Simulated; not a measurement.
A short molecular-dynamics run on MoCp2(C2H4) (C12H14Mo).

```yaml
crystal:
  periodic: [false, false, false]
  atoms:
    - {symbol: Mo, position_ang: [-0.040279, 0.000413, -0.000770]}
    - {symbol: C, position_ang: [-1.808479, -0.017739, 1.390970]}
    - {symbol: C, position_ang: [-0.970329, 1.101127, 1.768041]}
    - {symbol: C, position_ang: [0.250564, 0.537644, 2.251768]}
    - {symbol: C, position_ang: [0.179177, -0.892577, 2.156297]}
    - {symbol: C, position_ang: [-1.085688, -1.253520, 1.607362]}
    - {symbol: H, position_ang: [-2.849319, 0.057673, 1.062344]}
    - {symbol: H, position_ang: [-1.254414, 2.159130, 1.794542]}
    - {symbol: H, position_ang: [1.104411, 1.108340, 2.632014]}
    - {symbol: H, position_ang: [0.966106, -1.595294, 2.449735]}
    - {symbol: H, position_ang: [-1.465566, -2.272147, 1.467915]}
    - {symbol: C, position_ang: [0.244144, -0.544711, -2.252504]}
    - {symbol: C, position_ang: [0.204208, 0.886707, -2.157971]}
    - {symbol: C, position_ang: [-1.053332, 1.276347, -1.611452]}
    - {symbol: C, position_ang: [-1.803817, 0.056732, -1.396314]}
    - {symbol: C, position_ang: [-0.989959, -1.080654, -1.771179]}
    - {symbol: H, position_ang: [1.085852, -1.134740, -2.630536]}
    - {symbol: H, position_ang: [1.007902, 1.570904, -2.449938]}
    - {symbol: H, position_ang: [-1.412111, 2.302947, -1.474757]}
    - {symbol: H, position_ang: [-2.846799, 0.005251, -1.069686]}
    - {symbol: H, position_ang: [-1.296442, -2.132368, -1.797619]}
    - {symbol: C, position_ang: [2.103240, 0.701993, 0.033823]}
    - {symbol: C, position_ang: [2.088413, -0.744263, -0.025206]}
    - {symbol: H, position_ang: [2.425024, 1.268561, -0.853600]}
    - {symbol: H, position_ang: [2.422434, 1.198959, 0.963076]}
    - {symbol: H, position_ang: [2.390343, -1.316782, 0.865379]}
    - {symbol: H, position_ang: [2.404706, -1.247934, -0.951734]}
basis:
  gaussian: {orbitals: def2-SVP}
hamiltonian: {xc: {name: BLYP}, dispersion: d3bjatm}
md: {timestep: 1 fs, n_steps: 25, ensemble: nve, temperature: 1000, initial_velocities: maxwell_boltzmann, seed: 986}
scf: {omitted_lower_state_checks: [starts]}
```

```sh
$ dft run in.yaml --threads 2 --pin off --events-out ev --progress --plain --max-ram 22528MiB --backend cuda --devices 0, --max-vram 18GiB
```

| step | time (fs) | potential energy (eV) | kinetic (eV) | T (K) | conserved (eV) |
| --- | --- | --- | --- | --- | --- |
| 0 | 0.0 | -14513.3738 | 3.2315 | 1000 | -14510.1423 |
| 1 | 1.0 | -14512.9327 | 2.8157 | 871 | -14510.1170 |
| 2 | 2.0 | -14512.1198 | 2.0915 | 647 | -14510.0284 |
| 3 | 3.0 | -14512.0913 | 2.0247 | 627 | -14510.0666 |
| 4 | 4.0 | -14512.4173 | 2.3006 | 712 | -14510.1166 |
| 5 | 5.0 | -14512.3012 | 2.1965 | 680 | -14510.1047 |
| 6 | 6.0 | -14511.7969 | 1.7128 | 530 | -14510.0842 |
| 7 | 7.0 | -14511.2169 | 1.1552 | 357 | -14510.0616 |
| 8 | 8.0 | -14510.9345 | 0.8937 | 277 | -14510.0408 |
| 9 | 9.0 | -14511.2395 | 1.1810 | 365 | -14510.0585 |
| 10 | 10.0 | -14511.8596 | 1.7523 | 542 | -14510.1073 |
| 11 | 11.0 | -14512.0857 | 1.9499 | 603 | -14510.1358 |
| 12 | 12.0 | -14511.5854 | 1.5003 | 464 | -14510.0851 |
| 13 | 13.0 | -14511.1825 | 1.1616 | 359 | -14510.0209 |
| 14 | 14.0 | -14511.6857 | 1.5958 | 494 | -14510.0898 |
| 15 | 15.0 | -14512.2322 | 2.1118 | 653 | -14510.1204 |
| 16 | 16.0 | -14512.2361 | 2.1323 | 660 | -14510.1038 |
| 17 | 17.0 | -14511.8615 | 1.7775 | 550 | -14510.0840 |
| 18 | 18.0 | -14511.4349 | 1.3761 | 426 | -14510.0588 |
| 19 | 19.0 | -14511.3548 | 1.3095 | 405 | -14510.0453 |
| 20 | 20.0 | -14511.7961 | 1.7205 | 532 | -14510.0757 |
| 21 | 21.0 | -14512.3131 | 2.1924 | 678 | -14510.1207 |
| 22 | 22.0 | -14512.2514 | 2.1183 | 656 | -14510.1331 |
| 23 | 23.0 | -14511.5355 | 1.4692 | 455 | -14510.0663 |
| 24 | 24.0 | -14511.1696 | 1.1404 | 353 | -14510.0291 |
| 25 | 25.0 | -14511.6237 | 1.5214 | 471 | -14510.1023 |

Velocities are drawn at the set temperature; a run this short doesn't reach equilibrium. The conserved energy moves by 0.12 eV, a sign that the time step is too long.

In the def2 sets Mo takes a core potential; there is no spin–orbit coupling.

Frames (Å, forces in eV/Å):

```xyz
27
time=0.0 fs
Mo   -0.040    0.000   -0.001    0.232    0.003    0.007
C    -1.808   -0.018    1.391   -0.350    0.021    0.099
C    -0.970    1.101    1.768   -0.107    0.197    0.193
C     0.251    0.538    2.252    0.133    0.147    0.276
C     0.179   -0.893    2.156    0.085   -0.179    0.239
C    -1.086   -1.254    1.607   -0.120   -0.240    0.153
H    -2.849    0.058    1.062    0.092   -0.009    0.032
H    -1.254    2.159    1.795    0.019   -0.067   -0.010
H     1.104    1.108    2.632   -0.071   -0.053   -0.031
H     0.966   -1.595    2.450   -0.059    0.064   -0.028
H    -1.466   -2.272    1.468    0.022    0.070    0.005
C     0.244   -0.545   -2.253    0.133   -0.155   -0.273
C     0.204    0.887   -2.158    0.101    0.181   -0.234
C    -1.053    1.276   -1.611   -0.117    0.234   -0.158
C    -1.804    0.057   -1.396   -0.356   -0.009   -0.101
C    -0.990   -1.081   -1.771   -0.107   -0.196   -0.193
H     1.086   -1.135   -2.631   -0.069    0.056    0.033
H     1.008    1.571   -2.450   -0.062   -0.061    0.029
H    -1.412    2.303   -1.475    0.025   -0.069   -0.004
H    -2.847    0.005   -1.070    0.094    0.004   -0.034
H    -1.296   -2.132   -1.798    0.017    0.067    0.011
C     2.103    0.702    0.034    0.247    0.227    0.024
C     2.088   -0.744   -0.025    0.243   -0.231   -0.018
H     2.425    1.269   -0.854   -0.012   -0.045    0.055
H     2.422    1.199    0.963   -0.004   -0.033   -0.068
H     2.390   -1.317    0.865   -0.001    0.045   -0.064
H     2.405   -1.248   -0.952   -0.008    0.031    0.061
27
time=3.0 fs
Mo   -0.031    0.013    0.006   -0.407   -0.256   -0.831
C    -1.809   -0.032    1.392   -0.041    1.124    0.582
C    -0.990    1.107    1.798   -0.179    1.695    0.101
C     0.275    0.547    2.228   -1.563   -1.263    0.274
C     0.172   -0.917    2.167   -3.356    3.512   -1.320
C    -1.124   -1.253    1.626    1.954    1.061    0.657
H    -2.847    0.067    1.139   -0.673   -0.010   -0.406
H    -1.352    2.239    1.860    0.869   -2.360   -0.159
H     1.097    1.069    2.669    0.676    0.543    0.189
H     0.849   -1.569    2.514    2.950   -2.682    1.124
H    -1.422   -2.229    1.392   -0.764   -1.681   -0.236
C     0.276   -0.567   -2.287   -1.344    0.865    0.565
C     0.216    0.883   -2.172    0.239   -0.053   -0.175
C    -1.085    1.278   -1.625    1.065    0.767   -0.089
C    -1.826    0.043   -1.404    5.245    0.226   -1.968
C    -0.988   -1.095   -1.765    1.233   -0.945   -0.860
H     1.138   -1.132   -2.681   -0.420    0.086    0.191
H     1.107    1.509   -2.459   -1.102   -0.193    0.316
H    -1.385    2.346   -1.369    0.165   -1.318   -0.476
H    -2.723   -0.013   -1.009   -4.924   -0.313    1.902
H    -1.167   -2.207   -1.843   -0.404    1.113    0.303
C     2.072    0.703    0.039   -0.109   -1.462    0.828
C     2.061   -0.746   -0.065    1.349   -1.794   -1.627
H     2.516    1.167   -0.788    0.513    1.311   -1.568
H     2.432    1.088    0.972    0.264    0.612    0.816
H     2.418   -1.402    0.763   -0.272    0.403   -0.124
H     2.480   -1.237   -1.082   -0.964    1.011    1.992
27
time=7.0 fs
Mo   -0.020    0.029    0.013   -1.195   -0.551   -1.651
C    -1.814   -0.036    1.400   -1.499    2.249    0.678
C    -1.016    1.127    1.839    1.684   -3.429   -0.550
C     0.292    0.548    2.202   -1.080   -0.533    1.533
C     0.139   -0.923    2.175    1.888   -1.042    1.489
C    -1.155   -1.248    1.656    1.351   -2.497   -0.562
H    -2.900    0.075    1.195    0.591   -0.151   -0.235
H    -1.385    2.099    1.930   -0.402    1.963    0.088
H     1.141    1.066    2.722   -0.676   -0.291   -0.678
H     0.926   -1.734    2.661   -1.802    2.081   -1.611
H    -1.438   -2.302    1.287    0.099    1.482    0.858
C     0.303   -0.587   -2.325   -2.567    1.861    1.415
C     0.230    0.876   -2.192   -1.659   -1.372    0.543
C    -1.114    1.284   -1.644    2.675   -1.958   -0.698
C    -1.821    0.026   -1.424   -2.505   -0.423    1.933
C    -0.971   -1.122   -1.765    2.081    1.050   -0.977
H     1.162   -1.123   -2.727   -0.093   -0.226    0.047
H     1.120    1.425   -2.439    0.164    1.057   -0.117
H    -1.341    2.268   -1.283   -0.512    0.745   -0.092
H    -2.938   -0.060   -0.814    3.199    0.221   -2.241
H    -1.058   -2.192   -1.864   -1.028   -0.583    0.328
C     2.034    0.694    0.052    3.026    0.307   -0.342
C     2.039   -0.766   -0.133    0.150    0.132    1.279
H     2.657    1.163   -0.823   -1.348    0.011    1.317
H     2.464    1.007    1.048   -0.379    0.167   -0.856
H     2.420   -1.468    0.623   -0.287    0.158    0.577
H     2.467   -1.111   -1.041    0.123   -0.426   -1.475
27
time=10.0 fs
Mo   -0.013    0.040    0.017   -1.679   -0.901   -1.886
C    -1.828   -0.022    1.412   -0.530    1.201    0.875
C    -1.025    1.121    1.866    1.211   -2.250   -0.647
C     0.294    0.543    2.193   -1.662   -0.935    1.513
C     0.126   -0.933    2.191    0.853   -0.082    0.763
C    -1.167   -1.261    1.676    1.257   -0.293   -0.569
H    -2.902    0.069    1.209    0.137    0.002   -0.336
H    -1.422    2.107    1.985    0.061    1.008   -0.003
H     1.128    1.048    2.708   -0.205   -0.002   -0.385
H     0.851   -1.697    2.640   -0.631    1.031   -0.992
H    -1.451   -2.254    1.277   -0.147    0.242    0.566
C     0.303   -0.587   -2.343   -1.975    1.210    1.210
C     0.230    0.861   -2.204   -1.335   -0.424    0.542
C    -1.115    1.276   -1.663    2.213   -2.033   -0.293
C    -1.833    0.010   -1.426   -0.123   -0.321    1.020
C    -0.942   -1.137   -1.774    1.048    1.297   -0.629
H     1.164   -1.134   -2.753   -0.326   -0.003    0.156
H     1.120    1.446   -2.427   -0.209    0.648   -0.078
H    -1.347    2.245   -1.239   -0.330    0.471   -0.321
H    -2.842   -0.078   -0.856    1.621    0.111   -1.423
H    -1.071   -2.208   -1.847   -0.776   -0.423    0.267
C     2.028    0.687    0.060    2.707   -0.238   -0.064
C     2.025   -0.782   -0.177   -0.033    0.946    1.628
H     2.653    1.177   -0.755   -1.023    0.238    0.587
H     2.461    0.970    1.047   -0.271    0.207   -0.382
H     2.392   -1.497    0.565   -0.147   -0.052    0.548
H     2.451   -1.035   -1.105    0.296   -0.656   -1.669
27
time=14.0 fs
Mo   -0.006    0.054    0.020   -2.063   -1.409   -1.754
C    -1.850    0.008    1.437    0.545   -0.797    0.707
C    -1.025    1.094    1.896   -0.395    2.004   -0.284
C     0.278    0.525    2.198   -1.728   -1.112    1.239
C     0.109   -0.937    2.215   -1.936    2.443   -1.085
C    -1.168   -1.276    1.696    0.582    2.466   -0.453
H    -2.901    0.065    1.182   -0.321    0.209   -0.289
H    -1.442    2.194    2.050    1.212   -2.073   -0.416
H     1.105    1.036    2.652    0.529    0.403    0.188
H     0.780   -1.627    2.543    2.519   -2.131    0.778
H    -1.504   -2.210    1.319   -0.406   -1.266    0.022
C     0.283   -0.575   -2.355   -0.381   -0.124    0.418
C     0.218    0.839   -2.213   -0.104    1.839    0.256
C    -1.095    1.246   -1.690    0.316   -0.356    0.944
C    -1.830   -0.013   -1.428    5.904    0.273   -1.969
C    -0.894   -1.145   -1.792   -1.840   -0.364    0.349
H     1.123   -1.145   -2.769   -0.178    0.128    0.075
H     1.075    1.537   -2.419   -0.868   -0.534    0.001
H    -1.387    2.246   -1.238    0.292   -0.905   -1.040
H    -2.719   -0.108   -0.979   -3.771   -0.388    1.538
H    -1.173   -2.247   -1.791    0.325    1.235   -0.009
C     2.046    0.673    0.071    0.452   -1.792    0.530
C     2.010   -0.794   -0.223    1.579    0.550   -1.300
H     2.550    1.259   -0.641    0.476    1.245   -1.581
H     2.433    0.953    1.029    0.249    0.266    1.061
H     2.335   -1.536    0.543   -0.079    0.251   -0.330
H     2.440   -1.009   -1.318   -0.909   -0.059    2.400
27
time=17.0 fs
Mo   -0.003    0.063    0.020   -2.083   -1.720   -1.426
C    -1.864    0.026    1.462   -0.297   -1.426    0.108
C    -1.026    1.087    1.915    0.416   -0.390   -0.679
C     0.252    0.502    2.213    0.282    0.622    1.739
C     0.084   -0.924    2.225    3.130   -2.531    0.753
C    -1.163   -1.269    1.708   -1.649   -0.069   -1.594
H    -2.926    0.080    1.134    0.654    0.173    0.206
H    -1.351    2.092    2.063   -0.026    1.095   -0.021
H     1.128    1.060    2.622   -0.660   -0.444   -0.195
H     0.925   -1.738    2.528   -1.794    1.957   -0.778
H    -1.577   -2.283    1.359    0.710    1.280    0.801
C     0.263   -0.566   -2.359    0.701   -0.444   -0.003
C     0.206    0.836   -2.218   -0.647    1.365    0.258
C    -1.075    1.218   -1.704   -0.336   -0.990    0.676
C    -1.786   -0.029   -1.443   -1.926   -0.494    1.308
C    -0.872   -1.151   -1.803   -2.787    0.640    0.949
H     1.074   -1.143   -2.772    0.475   -0.119   -0.224
H     0.967    1.570   -2.416    0.596    0.187   -0.379
H    -1.398    2.178   -1.331   -0.143    0.688   -0.346
H    -2.929   -0.160   -0.949    3.209    0.399   -1.626
H    -1.232   -2.178   -1.747    0.405   -0.302   -0.206
C     2.066    0.650    0.083    1.704    1.004   -0.402
C     2.010   -0.798   -0.266    0.678    1.278    0.993
H     2.496    1.414   -0.671   -0.583   -1.077    0.723
H     2.428    0.962    1.095   -0.113   -0.324   -0.551
H     2.285   -1.545    0.506    0.077    0.100   -0.276
H     2.353   -1.001   -1.285    0.007   -0.457    0.192
27
time=21.0 fs
Mo   -0.001    0.073    0.019   -1.955   -2.149   -0.748
C    -1.884    0.033    1.497    0.466   -1.507   -0.183
C    -1.024    1.071    1.933    0.109    1.127   -0.431
C     0.220    0.479    2.251    0.538    0.580    1.125
C     0.082   -0.931    2.245    1.483   -1.487   -0.365
C    -1.174   -1.258    1.707   -0.827    1.132   -0.610
H    -2.890    0.122    1.094   -0.215    0.098    0.105
H    -1.238    2.127    2.079   -0.182    0.231   -0.204
H     1.088    1.044    2.568    0.187    0.047    0.379
H     0.913   -1.662    2.426   -0.638    0.507    0.004
H    -1.594   -2.242    1.501    0.044   -0.213   -0.026
C     0.246   -0.560   -2.366    2.114   -0.950   -0.617
C     0.185    0.846   -2.222    1.218    1.009   -0.627
C    -1.053    1.172   -1.714   -2.141    1.232    1.090
C    -1.746   -0.055   -1.450   -1.994   -0.044    0.823
C    -0.871   -1.152   -1.808   -2.279    0.481    0.913
H     1.061   -1.148   -2.801    0.071    0.244    0.004
H     0.897    1.635   -2.461    0.443   -0.288   -0.297
H    -1.433    2.174   -1.503   -0.056    0.113   -0.205
H    -2.833   -0.181   -1.095    1.606    0.279   -0.496
H    -1.263   -2.148   -1.714    0.418   -0.933   -0.281
C     2.109    0.630    0.094    0.556    1.251   -0.792
C     2.015   -0.788   -0.305    0.105    1.569    1.845
H     2.363    1.484   -0.630    0.033   -1.254    0.593
H     2.412    0.933    1.117    0.139   -0.362   -0.373
H     2.231   -1.553    0.433    0.310   -0.357    0.380
H     2.258   -1.065   -1.298    0.445   -0.358   -1.008
27
time=25.0 fs
Mo   -0.003    0.079    0.016   -1.761   -2.287   -0.108
C    -1.899    0.022    1.529    0.320   -0.151   -0.604
C    -1.019    1.066    1.945   -0.283    3.275   -0.110
C     0.195    0.463    2.303    1.064    0.477    0.664
C     0.090   -0.950    2.260   -1.709    1.269   -1.308
C    -1.195   -1.234    1.698    0.380    0.129    0.258
H    -2.875    0.177    1.072   -0.280   -0.152    0.195
H    -1.167    2.222    2.071   -0.134   -2.138   -0.431
H     1.072    1.032    2.565    0.386    0.171    0.523
H     0.903   -1.588    2.330    1.643   -1.734    0.530
H    -1.605   -2.232    1.647   -0.279   -0.474   -0.477
C     0.253   -0.564   -2.379    0.999   -0.198   -0.027
C     0.178    0.868   -2.234    2.109   -0.062   -1.122
C    -1.058    1.142   -1.711   -2.111    3.523    0.463
C    -1.714   -0.079   -1.451    0.738    1.144   -0.091
C    -0.898   -1.150   -1.802    0.355   -2.157   -0.186
H     1.068   -1.126   -2.834    0.118    0.011   -0.021
H     0.895    1.660   -2.547   -0.177   -0.699    0.071
H    -1.477    2.189   -1.695    0.131   -1.000    0.220
H    -2.702   -0.183   -1.268   -3.572   -0.230    1.193
H    -1.227   -2.226   -1.724    0.620    0.930   -0.283
C     2.159    0.620    0.097   -0.836   -1.728    0.291
C     2.023   -0.761   -0.324    0.813   -1.365   -0.982
H     2.240    1.426   -0.546    0.831    1.743   -1.809
H     2.421    0.857    1.106    0.507    0.077    0.886
H     2.219   -1.593    0.396    0.161    0.515   -0.136
H     2.231   -1.165   -1.421   -0.032    1.111    2.401
```

It took 63 s on 2 threads of AMD EPYC 7R13 on a shared host and a share (18 GiB) of an NVIDIA H100 80GB HBM3, peak host memory 0.93 GiB.
